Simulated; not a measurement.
A set of 12 reactions (carbene extrusion), with CCSD(T)/CBS values in kJ/mol:

```
                                                    reaction     ΔE
                                   `FBSCF` → `[CH]F` + `FBS`  354.4
 `C[Si](F)(F)[SiH3]` → `[CH2]` (triplet) + `F[SiH](F)[SiH3]`  492.6
                                       `CCF` → CH₄ + `[CH]F`  366.6
    `CC(C)(C)C(C)(C)C` → `CC(C)C(C)(C)C` + `[CH2]` (triplet)  435.4
              `Cc1cc(C)on1` → `[CH2]` (triplet) + `Cc1ccno1`  455.4
                     `F[SiH2]C(F)Cl` → `[CH]F` + `F[SiH2]Cl`  217.6
                      `C#COCC` → `C#COC` + `[CH2]` (triplet)  450.4
               `FCO[SiH2][SiH3]` → `[CH]F` + `O[SiH2][SiH3]`  350.6
                            `CBN` → `BN` + `[CH2]` (triplet)  479.7
`[CH3][GeH2][SiH2]Cl` → `[CH2]` (triplet) + `Cl[SiH2][GeH3]`  466.7
      `CO[Si](C)(N)Cl` → `[CH2]` (triplet) + `C[Si](N)(O)Cl`  380.4
                    `F[CH](F)[GeH3]` → `[CH]F` + `[F][GeH3]`  256.3
```

Isolated molecules relaxed with PBE0-D4/def2-TZVP; ΔE leaves out vibrations. CBS: MP2 limit from def2 TZ/QZ plus the TZ coupled-cluster correction, frozen cores. This one scheme is used for every species. DFT in def2-TZVPP. B3LYP here is the variant with VWN-RPA as its local correlation; programs differ in this. Triplets are unrestricted, without spin–orbit coupling. For Ge outer-core shells are correlated without core-valence functions, which leaves a few kJ/mol of doubt a bond. Scalar relativity is left out up to krypton. Each species was taken in one conformer, which may not be the lowest.

(1) Give the mean, mean absolute and largest difference (level minus CCSD(T)/CBS, kJ/mol) for: PBE-D4, r2SCAN-D4, PBE0-D4, B3LYP-D4, ωB97X-V, B2PLYP, r2SCAN, PBE0, B3LYP, HF/def2-TZVPP, MP2/def2-TZVPP, SCS-MP2/def2-TZVPP, CCSD(T)/def2-TZVPP, MP2/CBS(def2). (An estimate is asked.)

The largest T1 diagnostic in the set is 0.018, for `[CH]F` (customary mark 0.02).

CCSD(T)/CBS is a level of theory with its own doubt, and the functionals carry their triple-zeta basis error, so these figures describe this set and don't rank the functionals.

Answers

(1) Computed: 
```json
{"level": "PBE-D4", "mean": "12.5", "mean absolute": "12.7", "largest": "29.5"}
{"level": "r2SCAN-D4", "mean": "-2.7", "mean absolute": "22.7", "largest": "27.7"}
{"level": "PBE0-D4", "mean": "9.7", "mean absolute": "12.8", "largest": "31.5"}
{"level": "B3LYP-D4", "mean": "-3.4", "mean absolute": "6.0", "largest": "-15.1"}
{"level": "ωB97X-V", "mean": "9.6", "mean absolute": "9.6", "largest": "16.5"}
{"level": "B2PLYP", "mean": "-6.7", "mean absolute": "7.0", "largest": "-19.3"}
{"level": "r2SCAN", "mean": "-4.6", "mean absolute": "23.3", "largest": "-30.6"}
{"level": "PBE0", "mean": "3.7", "mean absolute": "14.3", "largest": "26.6"}
{"level": "B3LYP", "mean": "-14.5", "mean absolute": "14.5", "largest": "-35.2"}
{"level": "HF/def2-TZVPP", "mean": "-107.1", "mean absolute": "107.1", "largest": "-167.5"}
{"level": "MP2/def2-TZVPP", "mean": "9.1", "mean absolute": "9.2", "largest": "21.3"}
{"level": "SCS-MP2/def2-TZVPP", "mean": "1.6", "mean absolute": "2.7", "largest": "6.0"}
{"level": "CCSD(T)/def2-TZVPP", "mean": "-8.7", "mean absolute": "8.7", "largest": "-12.3"}
{"level": "MP2/CBS(def2)", "mean": "17.8", "mean absolute": "17.8", "largest": "28.8"}
```

Wall times of runs on species here (3 to 26 atoms): PBE-D4/def2-TZVPP single point (26 runs), 0.3 to 5.5 s each on 2 to 6 threads, plus one NVIDIA H100 GPU for 4 of the runs; PBE0-D4/def2-TZVPP single point (26 runs), 0.25 to 4.4 s each on 2 to 6 threads, plus one NVIDIA H100 GPU for 4 of the runs; r2SCAN-D4/def2-TZVPP single point (26 runs), 0.6 to 8 s each on 2 to 6 threads, plus one NVIDIA H100 GPU for 4 of the runs; wB97X-V/def2-TZVPP single point (26 runs), 0.75 to 13 s each on 2 to 6 threads, plus one NVIDIA H100 GPU for 4 of the runs; CCSD(T)/def2-TZVPP single point (26 runs), 0.55 s to 3.8 min each on 2 to 6 threads, plus one NVIDIA H100 GPU for 5 of the runs; PBE0-D4/def2-TZVP vibrational analysis (19 runs), 1.7 s to 2.9 min each on 2 to 4 threads, plus one NVIDIA H100 GPU for one of the runs. They ran on various AMD EPYC, Arm Neoverse and Intel Xeon processors (where recorded). Some hosts and some GPUs were shared, so the times are rough. The program was a development build.
